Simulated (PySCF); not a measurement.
# Spin states and ions at one geometry of RaF2(H2O)

PySCF 2.14.0, RKS r2SCAN, Ra CRENBL with ECP78, F def2-SVP, O def2-SVP, H def2-SVP; non-relativistic Hamiltonian with scalar-relativistic core potentials where named; density fitting; no spin-orbit coupling; singlets restricted, open shells unrestricted. The geometry is relaxed for charge 0, singlet, vacuum:

```xyz
6

Ra   -0.0416    0.0414    0.0000
F     2.2823    0.1643    0.0000
F    -0.9364    2.1820    0.0000
O    -1.5174   -2.5932    0.0000
H    -1.7668   -3.1378    0.7595
H    -1.7668   -3.1378   -0.7595
```

Energies count from the relaxed state; an electron taken off or put on is at rest in vacuum. Charges and spins are Mulliken's.

Q: Order these states by energy, lowest first.
A. charge -1, doublet, vacuum
B. charge +1, doublet, vacuum
C. charge 0, triplet, vacuum
D. charge 0, singlet, vacuum

A: A (-0.26 eV), D (0.00 eV), C (4.78 eV), B (8.97 eV).

Q: How do charge and spin on the first atom follow?

A: 
```tsv
state	spin squared	charge on Ra1 (e)	spin on Ra1 (e)	dipole about the centre of mass (D)
charge 0, singlet, vacuum	0.00	1.07	0.00	10.87
charge 0, triplet, vacuum	2.00	0.53	1.04	4.54
charge +1, doublet, vacuum	0.76	1.47	0.02	7.25
charge -1, doublet, vacuum	0.75	0.13	0.96	3.40
```

With an electron taken off (doublet) the charges change, summed by element, by Ra +0.40 e, F +0.57 e, O -0.02 e, H +0.05 e. The vertical ionisation energy is 8.97 eV, against −ε(HOMO) = 5.49 eV of the relaxed state. The level lies 3.5 eV too high, as is usual for semilocal functionals and global hybrids, which keep a self-interaction error.

With an electron put on (doublet) the charges change, summed by element, by Ra -0.94 e, F -0.02 e, O +0.06 e, H -0.09 e. The vertical electron affinity is 0.26 eV, against −ε(LUMO) = 1.37 eV of the relaxed state. The basis has no diffuse functions, which an added electron needs. The added electron's level lies above zero.

Open shells may have lower solutions than those found. Hard to converge, so the more doubtful: charge +1, doublet, vacuum.

No frequency check is given that shows the relaxed geometry to be a minimum.

Timing: 5 timed runs behind this (inputs of 6 atoms) took 3.4 to 27 s of wall time each (median 16 s), on 2 threads of Arm Neoverse V1. The hosts were shared with other jobs.
